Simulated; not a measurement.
Consider the ligand exchange at the Si–S bond: `C[O][AlH][S][SiH3]` + `CCB(O)S` → `CCB(S)O[SiH3]` + `C[O][AlH][SH]`.

Isolated molecules relaxed with PBE0-D4/def2-TZVP; ΔE leaves out vibrations. CCSD(T)/CBS is the MP2 limit (def2-TZVPP, def2-QZVPP) plus CCSD(T) − MP2 in def2-TZVPP, frozen cores. Functionals use def2-TZVPP. B3LYP here is the variant with VWN-RPA as its local correlation; programs differ in this. Each species was taken in one conformer, which may not be the lowest.

`C[O][AlH][S][SiH3]`:

Z-matrix (Å, degrees):
```
C
O 1 1.391
H 1 1.095 2 110.9
H 1 1.094 2 109.6 3 -119.2
H 1 1.095 2 112.0 3 120.8
Al 2 1.666 1 150.9 3 -82.8
S 6 2.186 2 124.1 1 2.6
H 6 1.569 2 118.2 1 -177.4
Si 7 2.134 6 101.3 2 3.8
H 9 1.483 7 106.8 6 172.0
H 9 1.486 7 111.6 6 -68.9
H 9 1.485 7 111.6 6 52.7
```

`CCB(O)S`:

Cartesian coordinates in Å:
```
C -1.530 0.601 -0.021
C -0.392 -0.273 0.491
B 0.965 -0.124 -0.285
O 1.042 0.739 -1.332
S 2.459 -1.076 0.168
H -1.270 1.660 0.033
H -2.443 0.450 0.560
H -1.758 0.382 -1.066
H -0.202 -0.067 1.553
H -0.683 -1.331 0.467
H 1.900 0.782 -1.763
H 1.912 -1.744 1.195
```

`CCB(S)O[SiH3]`:

Cartesian coordinates in Å:
```
C -1.009 1.884 0.161
C -1.454 0.429 0.221
B -0.303 -0.626 0.036
S -0.642 -2.423 0.059
O 0.977 -0.215 -0.145
Si 2.476 -0.865 -0.366
H -0.543 2.117 -0.799
H -1.850 2.567 0.298
H -0.271 2.104 0.936
H -2.223 0.233 -0.538
H -1.954 0.222 1.175
H -1.964 -2.309 0.257
H 2.408 -2.346 -0.441
H 3.327 -0.454 0.776
H 3.025 -0.319 -1.630
```

`C[O][AlH][SH]`:

```xyz
9

C    -1.046    0.965   -0.193
O    -0.809   -0.409   -0.218
Al    0.473   -1.464    0.028
S     2.458   -0.712    0.547
H    -0.155    1.545    0.081
H    -1.380    1.308   -1.178
H    -1.834    1.198    0.531
H     0.225   -3.006   -0.122
H     2.068    0.575    0.525
```

| level | ΔE (kJ/mol) | difference from CCSD(T)/CBS |
| --- | --- | --- |
| PBE-D4 | -12.3 | 13.0 |
| r2SCAN-D4 | -20.9 | 4.4 |
| PBE0-D4 | -14.6 | 10.7 |
| B3LYP-D4 | -29.0 | -3.7 |
| ωB97X-V | -24.5 | 0.8 |
| ωB97M-V | -24.5 | 0.8 |
| B2PLYP | -30.0 | -4.7 |
| PBE | -13.3 | 12.0 |
| r2SCAN | -20.8 | 4.5 |
| PBE0 | -15.5 | 9.8 |
| B3LYP | -30.8 | -5.5 |
| HF/def2-TZVPP | -41.8 | -16.5 |
| MP2/def2-TZVPP | -25.1 | 0.2 |
| SCS-MP2/def2-TZVPP | -30.6 | -5.3 |
| CCSD/def2-TZVPP | -30.5 | -5.2 |
| CCSD(T)/def2-TZVPP | -27.8 | -2.5 |
| HF/def2-QZVPP | -43.6 | -18.3 |
| MP2/def2-QZVPP | -24.3 | 1.0 |
| SCS-MP2/def2-QZVPP | -29.6 | -4.3 |
| HF/CBS(def2) | -43.9 | -18.6 |
| MP2/CBS(def2) | -22.6 | 2.7 |
| CCSD/CBS(def2) | -28.0 | -2.7 |
| CCSD(T)/CBS | -25.3 | 0 |

Largest T1 diagnostic among the species: 0.012.

In def2-TZVPP, CCSD(T) changes the Hartree–Fock value by +14.0 kJ/mol (the triples alone add +2.7 kJ/mol) and MP2 changes it by +16.7 kJ/mol.

CCSD(T)/CBS has its own doubt, a few kJ/mol and more with outer-core shells, so smaller differences from it don't rank the levels.

Wall-clock times of runs on species here (9 to 15 atoms): PBE0-D4/def2-TZVPP single point (4 runs), 1.4 to 4.3 s each on 2 to 4 threads, plus one NVIDIA H100 GPU for one of the runs; B3LYP-D4/def2-TZVPP single point (4 runs), 2 to 7 s each on 2 to 4 threads, plus one NVIDIA H100 GPU for one of the runs; wB97X-V/def2-TZVPP single point (4 runs), 2.8 to 11 s each on 2 to 4 threads, plus one NVIDIA H100 GPU for one of the runs; wB97M-V/def2-TZVPP single point (4 runs), 3.5 to 15 s each on 2 to 4 threads, plus one NVIDIA H100 GPU for one of the runs; PBE0-D4/def2-TZVP relaxation (4 runs), 12 to 78 s each on 2 to 4 threads, plus one NVIDIA H100 GPU for one of the runs; PBE0-D4/def2-TZVP vibrational analysis (2 runs), 54 s to 3 min each on 2 to 4 threads. They ran on AMD EPYC 7R13 or Arm Neoverse V1 (where recorded). Some hosts and some GPUs were shared, and the program was a development build.
